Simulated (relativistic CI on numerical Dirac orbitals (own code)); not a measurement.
**Rf⁵⁸⁺: sensitivity of the levels to the model**

Base calculation: Dirac-Coulomb-Breit CI, orbitals from a KLI potential per configuration, model QED (radiative potential, 1s self-energy scaled to tabulated hydrogen-like ionisation energies), unscaled Slater integrals.

Configuration list (outside the closed core [Ar] 3d10): 4s2 4p6 4d10, 4s2 4p6 4d9 4f, 4s2 4p5 4d10 4f, 4s 4p6 4d10 4f, 4s2 4p6 4d9 5s, 4s2 4p6 4d9 5p, 4s2 4p6 4d9 5d, 4s2 4p5 4d10 5s, 4p6 4d10 4f2, 4p6 4d9 4f3, 4p5 4d10 4f3, 4p6 4d9 4f2 5s, 4p6 4d9 4f2 5p, 4p6 4d9 4f2 5d. Double excitations out of closed p, d and f shells are left out; levels of such configurations are missing from the list, as are those of other unlisted configurations, and high levels can miss mixing partners. These lack a partner that the ground configuration has and come out too high: 4s2 4p5 4d10 5s.

Variants: (1) QED terms removed. Shifts of the energy above 4s2 4p6 4d10 1S_0, in eV, for the lowest level and the first level of each name with at least 55 % of one term (blank where a level changes its place among those of its configuration and J or its character, or is not in the variant):

```
               Level     Base    Δ(1)
   4s2 4p6 4d10 1S_0    0.000   0.000
4s2 4p6 4d9 4f 3P°_0  337.017  +0.249
4s2 4p6 4d9 4f 3P°_1  343.050  +0.244
4s2 4p6 4d9 4f 3F°_3  354.595  +0.248
4s2 4p6 4d9 4f 3H°_6  376.581  +0.148
4s2 4p6 4d9 4f 3F°_4  385.093  +0.148
4s2 4p6 4d9 4f 3G°_5  387.929  +0.148
4s2 4p6 4d9 4f 3D°_1  404.011  +0.132
4s2 4p6 4d9 4f 3H°_4  449.133  +0.049
4s2 4p6 4d9 4f 3G°_3  461.326  +0.049
4s2 4p6 4d9 4f 1P°_1  502.576  +0.070
4s2 4p5 4d10 4f 3D_1  767.475  +1.261
4s2 4p5 4d10 4f 3D_2  776.163  +1.256
4s2 4p5 4d10 4f 3G_5  802.833  +1.160
```

At this charge energies of transitions that change n are usually good to better than 1 %, and those within a shell (Δn = 0) to a few per cent.

Ionisation energy from the two ground configurations alone: base 3857.08 eV. The NIST ASD value (theoretical) is 3857 eV.

LS names give the leading component of a level, which can be under half, so a name can repeat, a term be missing and a line seem to break the LS rules.

Run times: of two timed runs behind this, the shorter needed 2.2 s of wall time and the longer 3.3 s, on one thread of Arm Neoverse N1. The hosts were shared with other jobs.
